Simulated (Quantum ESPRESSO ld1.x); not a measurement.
The run below uses ld1.x (Quantum ESPRESSO 7.5).

```
 &input
    zed=88.0,
    iswitch=1,
    rel=1,
    dft='PBE',
    config='[Hg] 6p4',
    verbosity='high',
    prefix='ld1',
    max_out_wfc=37,
    file_charge='ld1.rho',
 /
```

Command: `OMP_NUM_THREADS=1 ld1.x < ld1.in > ld1.out`

It prints:

```
     Program LD1 v.7.5 starts

     --------------------------- All-electron run ----------------------------

     scalar relativistic calculation

     atomic number is 88.00
     dft =PBE   lsd =0 sic =0 latt =0  beta=0.20 tr2=1.0E-14
     Exchange-correlation= PBE
                           (   1   4   3   4   0   0   0)
     mesh =2137 r(mesh) = 100.55081 a.u. xmin = -8.00 dx = 0.00800
     1 Ry =  13.60569312 eV, c = 137.03599908

     n l     nl                  e(Ry)          e(Ha)          e(eV)
     1 0     1S 1( 2.00)   -7664.608439431   -3832.304219716-104282.3103348
     2 0     2S 1( 2.00)   -1410.836538260    -705.418269130 -19195.4089863
     2 1     2P 1( 6.00)   -1188.563384251    -594.281692126 -16171.2286633
     3 0     3S 1( 2.00)    -352.054156498    -176.027078249  -4789.9408160
     3 1     3P 1( 6.00)    -289.642714641    -144.821357320  -3940.7898907
     4 0     4S 1( 2.00)     -88.467965192     -44.233982596  -1203.6679856
     4 1     4P 1( 6.00)     -68.056652392     -34.028326196   -925.9579274
     3 2     3D 1(10.00)    -231.931691389    -115.965845695  -3155.5914185
     5 0     5S 1( 2.00)     -20.571940208     -10.285970104   -279.8955054
     5 1     5P 1( 6.00)     -14.476800087      -7.238400043   -196.9668994
     4 2     4D 1(10.00)     -46.307403338     -23.153701669   -630.0443191
     6 0     6S 1( 2.00)      -5.150502700      -2.575251350    -70.0761592
     5 2     5D 1(10.00)      -7.812350549      -3.906175275   -106.2924441
     4 3     4F 1(14.00)     -22.801483688     -11.400741844   -310.2299898
     6 1     6P 1( 4.00)      -3.670064301      -1.835032151    -49.9337686

     final scf error:  9.7E-15 reached in  26 iterations

     Etot =  -49941.733708 Ry,  -24970.866854 Ha, -679491.902863 eV

     Ekin =   57787.733275 Ry,   28893.866637 Ha,  786242.165207 eV
     Encl = -125427.805703 Ry,  -62713.902851 Ha,-1706532.233482 eV
     Eh   =   18568.535746 Ry,    9284.267873 Ha,  252637.799108 eV
     Exc  =    -870.197026 Ry,    -435.098513 Ha,  -11839.633697 eV

     normalization and overlap integrals

     s(1S/1S) =  1.000000  <r> =   0.0145  <r2> =    0.0003  r(max) =   0.0088
     s(1S/2S) = -0.048540
     s(1S/3S) = -0.021264
     s(1S/4S) = -0.010714
     s(1S/5S) = -0.005218
     s(1S/6S) = -0.002315
     s(2S/2S) =  1.000000  <r> =   0.0612  <r2> =    0.0044  r(max) =   0.0515
     s(2S/3S) = -0.013899
     s(2S/4S) = -0.006661
     s(2S/5S) = -0.003207
     s(2S/6S) = -0.001419
     s(2P/2P) =  1.000000  <r> =   0.0564  <r2> =    0.0039  r(max) =   0.0436
     s(2P/3P) = -0.010599
     s(2P/4P) = -0.004836
     s(2P/5P) = -0.002211
     s(2P/6P) = -0.000911
     s(3S/3S) =  1.000000  <r> =   0.1578  <r2> =    0.0285  r(max) =   0.1458
     s(3S/4S) = -0.004925
     s(3S/5S) = -0.002281
     s(3S/6S) = -0.001002
     s(3P/3P) =  1.000000  <r> =   0.1611  <r2> =    0.0301  r(max) =   0.1470
     s(3P/4P) = -0.004074
     s(3P/5P) = -0.001793
     s(3P/6P) = -0.000734
     s(4S/4S) =  1.000000  <r> =   0.3437  <r2> =    0.1333  r(max) =   0.3245
     s(4S/5S) = -0.001649
     s(4S/6S) = -0.000707
     s(4P/4P) =  1.000000  <r> =   0.3687  <r2> =    0.1543  r(max) =   0.3460
     s(4P/5P) = -0.001323
     s(4P/6P) = -0.000530
     s(3D/3D) =  1.000000  <r> =   0.1463  <r2> =    0.0250  r(max) =   0.1204
     s(3D/4D) = -0.002993
     s(3D/5D) = -0.001141
     s(5S/5S) =  1.000000  <r> =   0.7311  <r2> =    0.5973  r(max) =   0.6884
     s(5S/6S) = -0.000451
     s(5P/5P) =  1.000000  <r> =   0.8246  <r2> =    0.7633  r(max) =   0.7639
     s(5P/6P) = -0.000329
     s(4D/4D) =  1.000000  <r> =   0.3842  <r2> =    0.1700  r(max) =   0.3516
     s(4D/5D) = -0.000935
     s(6S/6S) =  1.000000  <r> =   1.6211  <r2> =    2.9247  r(max) =   1.4958
     s(5D/5D) =  1.000000  <r> =   0.9903  <r2> =    1.1154  r(max) =   0.8822
     s(4F/4F) =  1.000000  <r> =   0.3876  <r2> =    0.1771  r(max) =   0.3069
     s(6P/6P) =  1.000000  <r> =   1.9370  <r2> =    4.1826  r(max) =   1.7694

     ------------------------ End of All-electron run ------------------------
```

Run on one thread of a shared host, so times are rough (Intel(R) Xeon(R) Processor @ 2.60GHz): 0.57 s of CPU time, 1.2 s wall, 26 iterations on 2137 mesh points.
